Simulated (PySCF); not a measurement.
disodium (Na2), singlet, geometry from GFN2-xTB (such geometries of metal compounds can be far from the true shape).

PySCF was given this input:
```python
from pyscf import gto, scf, dft, solvent

mol = gto.M(
    atom='''
Na   -0.00000000   -0.00000000   -1.36634921
Na    0.00000000    0.00000000    1.36634921
''',
    basis='def2-svp',
    verbose=4,
)

mf = dft.RKS(mol)
mf.xc = 'pbe0'
mf.kernel()
mf.analyze()
```

Q: What does this run give for the HOMO energy, HOMO-LUMO gap, nuclear repulsion energy, total energy, number of basis functions, dipole moment?

A: 
The HOMO energy comes out as -3.68 eV, the HOMO-LUMO gap is 2.52 eV and the nuclear repulsion energy comes out as 23.4312 Eh. The total energy comes out as -324.2528 Eh and the number of basis functions is 30. The dipole moment comes out as 0.00 D.
